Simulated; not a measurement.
Species: sum formula GeH₄Te₄, charge 0, multiplicity 1. 
Coordinates optimised at B3LYP-D3(BJ)/def2-TZVP:
```
Ge
Te 1 2.5873
H 2 1.6643 1 92.28
Te 1 2.5876 2 108.05 3 76.37
H 4 1.6656 1 92.00 2 -177.07
Te 1 2.5885 2 113.17 3 -41.83
H 6 1.6645 1 91.80 2 -66.57
Te 1 2.5907 2 106.24 3 -168.75
H 8 1.6651 1 91.91 2 71.35
```
Charge 0, spin multiplicity 1.

Total electronic energies in hartree. Valence correlation only, unless marked. Spin-orbit coupling is left out. Frozen are the shells of the preceding noble gas and the d and f shells that filled before the atom's block. Past Kr the def2 sets carry scalar-relativistic core potentials. CBS marks a two-point X^-3 extrapolation of the correlation energy; Hartree-Fock from the larger set. [CCSD(T)-MP2]/basis is that difference in the basis named.

```
level                                                                 program  energy (Eh)
-------------------------------------------------------------  --------------  -----------
HF/def2-SVPD                                                          unnamed  -3145.49720
HF/def2-TZVPP                                                         unnamed  -3145.80200
HF/def2-QZVPPD                                                        unnamed  -3145.85058
PBE-D3(BJ)/def2-TZVPD                                         unnamed + dftd3  -3151.28444
BLYP-D4/def2-TZVPD                                            unnamed + dftd4  -3151.48432
B3LYP-D4/def2-TZVPD                                           unnamed + dftd4  -3152.04222
B3LYP/def2-TZVPD                                                      unnamed  -3152.01072
PBE0-D3(BJ)/def2-TZVPD                                        unnamed + dftd3  -3151.41160
r2SCANh/def2-TZVPD                                                    unnamed  -3151.97083
r2SCAN0/def2-TZVPD                                                    unnamed  -3151.89274
LC-wPBE-D3(BJ)/def2-TZVPD                                     unnamed + dftd3  -3151.48337
wB97M-V/def2-TZVPD                                                    unnamed  -3151.37041
wB97X-V/def2-TZVPD                                                    unnamed  -3151.35374
PBE-QIDH/def2-TZVPD                                                   unnamed          ___
MP2/def2-SVP                                                          unnamed  -3145.98448
RI-MP2/def2-TZVPPD                                                    unnamed  -3146.46314
RI-MP2/def2-QZVPPD                                                    unnamed  -3146.57402
RI-MP2/CBS(def2-TZVPP,def2-QZVPP)                                     unnamed   -3146.6232
SCS-MP2/def2-TZVPPD                                                   unnamed  -3146.46480
CCSD(T)/def2-QZVPP                                                    unnamed  -3146.67397
RI-MP2/CBS(def2-TZVPPD,def2-QZVPPD)+[CCSD(T)-MP2]/def2-QZVPPD         unnamed   -3146.7215
CCSD(T)/CBS(def2-TZVPP,def2-QZVPP)                                    unnamed   -3146.7230
CCSD(T)/CBS(def2-TZVPPD,def2-QZVPPD)                                  unnamed   -3146.7199
```

**Question.** What belongs in the gaps?

**Answer.** 
- PBE-QIDH/def2-TZVPD, energy (Eh): -3149.88326
